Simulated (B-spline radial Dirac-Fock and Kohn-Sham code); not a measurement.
Form factor and incoherent scattering function of Yb

System: neutral ytterbium in the configuration [Xe] 4f14 6s1 6p1 (an excited configuration).

Input file task.json (cfg lists n, l and occupation; rrms is the nuclear radius in fm):

```json
{"items": [{
  "Z": 70,
  "q": 0,
  "cfg": [[1, 0, 2], [2, 0, 2], [2, 1, 6], [3, 0, 2], [3, 1, 6], [3, 2, 10], [4, 0, 2], [4, 1, 6], [4, 2, 10], [4, 3, 14], [5, 0, 2], [5, 1, 6], [6, 0, 1], [6, 1, 1]],
  "A": 174,
  "rrms": 5.3108,
  "do": ["scatter"],
  "s": [0.0, 0.08, 0.1, 0.13, 0.15, 0.19, 0.23, 0.28, 0.35, 0.43, 0.52, 0.64, 0.78, 0.96, 1.17, 1.44, 1.76, 2.15, 2.64, 3.23, 3.95, 4.84, 5.93],
  "pz": [0, 0.1, 0.2, 0.3, 0.4, 0.5, 0.6, 0.8, 1.0, 1.2, 1.4, 1.6, 1.8, 2.0, 2.5, 3.0, 4.0, 5.0, 7.0, 10.0, 15.0, 20.0, 30.0, 40.0, 60.0, 100.0],
  "hv_scatter": [1000, 2000, 8047.8, 10000, 50000, 100000, 200000, 1000000]
}]}
```

Launch: `python xray_run.py task.json out`

Model: Dirac-Fock orbitals of the configuration average with a finite nucleus. Program: a B-spline atomic structure program. f₀ is the Fourier transform of the spherical electron density, S the Waller-Hartree incoherent function, and s = sin θ/λ. The electron scattering factor follows from the Mott-Bethe formula f_e = 0.023934 Å⁻¹·(Z − f₀)/s².

```
s (Å⁻¹)      f₀       S  f_e (Å)
      0  70.000   0.000        –
   0.08  66.912   3.475   11.549
    0.1  65.755   4.511   10.161
   0.13  63.961   6.082    8.552
   0.15  62.717   7.145    7.748
   0.19  60.095   9.265    6.567
   0.23  57.336  11.301    5.729
   0.28  53.835  13.681    4.935
   0.35  49.124  16.753    4.079
   0.43  44.280  19.936    3.329
   0.52  39.577  23.093    2.693
   0.64  34.323  26.746    2.085
   0.78  29.320  30.496    1.600
   0.96  24.350  34.736    1.186
   1.17  20.309  39.054    0.869
   1.44  17.069  43.832    0.611
   1.76  14.604  48.314    0.428
   2.15  12.142  52.220    0.300
   2.64   9.388  55.619    0.208
   3.23   6.993  58.546    0.145
   3.95   5.435  61.139    0.099
   4.84   4.492  63.412    0.067
   5.93   3.632  65.307    0.045
```

f₀ starts at the number of electrons, 70, and has fallen to half at s ≈ 0.62 Å⁻¹. The sum of ⟨r²⟩ over the electrons is 93.29 bohr². It fixes the forward electron scattering factor, f_e(0) = (a₀/3)Σ⟨r²⟩ = 16.456 Å.

Values without a named source are computed, but for edge energies of neutral atoms, which are taken from tables.
